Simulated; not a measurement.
Relaxation of [GaF2]+ (intended: SMILES [F][Ga+][F]; every atom displaced at random, sigma 0.10 A). Method: PBE-D3(BJ)/def2-TZVP, restricted.

Input:
```yaml
crystal:
  periodic: [false, false, false]
  atoms:
    - { symbol: Ga, position_ang: [0.1101, 0.0976, 0.0041] }
    - { symbol: F, position_ang: [-0.1984, 1.3262, -1.1103] }
    - { symbol: F, position_ang: [0.0883, -1.4238, 1.1062] }
basis:
  gaussian: { orbitals: def2-TZVP }
hamiltonian:
  xc: pbe
  dispersion: d3bj
total_charge: 1
magnetization:
  spin_polarized: false
relax:
  f_tol: 0.004
  max_steps: 150
  escape_saddle: false
```

Output:

```
[...]
integrals: 0.03 GiB planned
680 factors; their error is unknown
mean field: 0.23 GiB planned
mean field evaluation 1: about -57767.2759 eV, gradient 1.3e2 eV
mean field evaluation 2: about -57498.6834 eV, gradient 3.4e2 eV
mean field evaluation 4: about -57774.8793 eV, gradient 1.0e2 eV
mean field evaluation 8: about -57792.9045 eV, gradient 1.1e0 eV
mean field evaluation 16: about -57792.8943 eV, gradient 3.7e-4 eV
mean field -57792.89433575 eV, -2123.8496934081 hartree, gradient 8.1e-5 eV, S^2 0.000000; 0 other end points of the search recorded, 0 dependent functions left out
the calculation of the forces begins
reference -57792.89436676 eV, -2123.8496945475 hartree; 24, 24 occupied and 86, 86 virtual orbitals, 680 factors
relax step   1: F+E_penalty+E_count = -57792.91706091 eV  Δ(F+E_penalty+E_count) = +0.000e0 eV  max|allowed force component| = 3.296e0 eV/Å  Δτ_max = 0.0000 Å  (28 SCF iters, accepted)
these checks for a lower state are left out or cut short: starts, cluster_reference, orbital_swaps, neighbouring_geometries, increment
integrals: 0.03 GiB planned
680 factors; their error is unknown
mean field: 0.24 GiB planned
mean field -57793.29051796 eV, -2123.8642528358 hartree, gradient 1.2e-5 eV, S^2 0.000000; 0 other end points of the search recorded, 0 dependent functions left out
the calculation of the forces begins
reference -57793.29054914 eV, -2123.8642539814 hartree; 24, 24 occupied and 86, 86 virtual orbitals, 680 factors
relax step   2: F+E_penalty+E_count = -57793.31347606 eV  Δ(F+E_penalty+E_count) = -3.964e-1 eV  max|allowed force component| = 1.760e0 eV/Å  Δτ_max = 0.0771 Å  (30 SCF iters, accepted)
these checks for a lower state are left out or cut short: starts, cluster_reference, orbital_swaps, neighbouring_geometries, increment
integrals: 0.03 GiB planned
680 factors; their error is unknown
mean field: 0.24 GiB planned
mean field evaluation 32: about -57793.4022 eV, gradient 7.8e-6 eV
mean field -57793.40217829 eV, -2123.8683562770 hartree, gradient 1.2e-5 eV, S^2 0.000000; 0 other end points of the search recorded, 0 dependent functions left out
the calculation of the forces begins
reference -57793.40220971 eV, -2123.8683574318 hartree; 24, 24 occupied and 86, 86 virtual orbitals, 680 factors
relax step   3: F+E_penalty+E_count = -57793.42528763 eV  Δ(F+E_penalty+E_count) = -1.118e-1 eV  max|allowed force component| = 1.382e-1 eV/Å  Δτ_max = 0.0924 Å  (36 SCF iters, accepted)
these checks for a lower state are left out or cut short: starts, cluster_reference, orbital_swaps, neighbouring_geometries, increment
integrals: 0.03 GiB planned
680 factors; their error is unknown
mean field: 0.24 GiB planned
mean field -57793.40302735 eV, -2123.8683874795 hartree, gradient 1.2e-5 eV, S^2 0.000000; 0 other end points of the search recorded, 0 dependent functions left out
the calculation of the forces begins
reference -57793.40305877 eV, -2123.8683886342 hartree; 24, 24 occupied and 86, 86 virtual orbitals, 680 factors
relax step   4: F+E_penalty+E_count = -57793.42616028 eV  Δ(F+E_penalty+E_count) = -8.727e-4 eV  max|allowed force component| = 9.596e-4 eV/Å  Δτ_max = 0.0053 Å  (29 SCF iters, accepted)
integrals: 0.03 GiB planned
680 factors; their error is unknown
mean field: 0.24 GiB planned
mean field -57793.40302735 eV, -2123.8683874795 hartree, gradient 1.6e-5 eV, S^2 0.000000; 1 other end points of the search recorded, 0 dependent functions left out
the calculation of the forces begins
reference -57793.40305877 eV, -2123.8683886342 hartree; 24, 24 occupied and 86, 86 virtual orbitals, 680 factors
Total energy: -57793.42619171 eV, -2123.8692387540 hartree
Atom 0 at     0.000095     0.000039     0.000037 Å, force    -0.000360    -0.000079    -0.000190 eV/Å
Atom 1 at    -0.136039     1.304079    -1.051145 Å, force     0.000276    -0.000881     0.000837 eV/Å
Atom 2 at     0.135944    -1.304118     1.051108 Å, force     0.000084     0.000960    -0.000647 eV/Å
Dipole moment:     0.000134     0.000054     0.000053 e Å
```

Vibrations at the relaxed geometry, end of the output:

```
reference -57793.40295486 eV, -2123.8683848157 hartree; 24, 24 occupied and 86, 86 virtual orbitals, 680 factors
these checks for a lower state are left out or cut short: stability, starts, cluster_reference, orbital_swaps, neighbouring_geometries, increment
integrals: 0.03 GiB planned
680 factors; their error is unknown
mean field: 0.24 GiB planned
mean field -57793.40291692 eV, -2123.8683834215 hartree, gradient 2.9e-6 eV, S^2 0.000000; 0 other end points of the search recorded, 0 dependent functions left out
the calculation of the forces begins
reference -57793.40294835 eV, -2123.8683845763 hartree; 24, 24 occupied and 86, 86 virtual orbitals, 680 factors
Total energy: -57793.42619169 eV, -2123.8692387533 hartree
Atom 0 at     0.000095     0.000039     0.000037 Å, force    -0.000353    -0.000146    -0.000136 eV/Å
Atom 1 at    -0.136039     1.304079    -1.051145 Å, force     0.000272    -0.000846     0.000809 eV/Å
Atom 2 at     0.135944    -1.304118     1.051108 Å, force     0.000081     0.000993    -0.000673 eV/Å
Dipole moment:     0.000134     0.000056     0.000052 e Å
Vibrations: 165.91 165.91 692.10 880.78 cm⁻¹, zero-point energy 0.118076 eV
```

Outcome: the intended bonds are there; minimum. Bonds are judged by distance (1.2 times the sum of covalent radii, 1.32 for bridging hydrogen, 1.5 where pieces are held stiffly; atoms across a flat four-ring of two O, N, S or halogen bridges, and doubly bridged s-block atoms, are not joined).
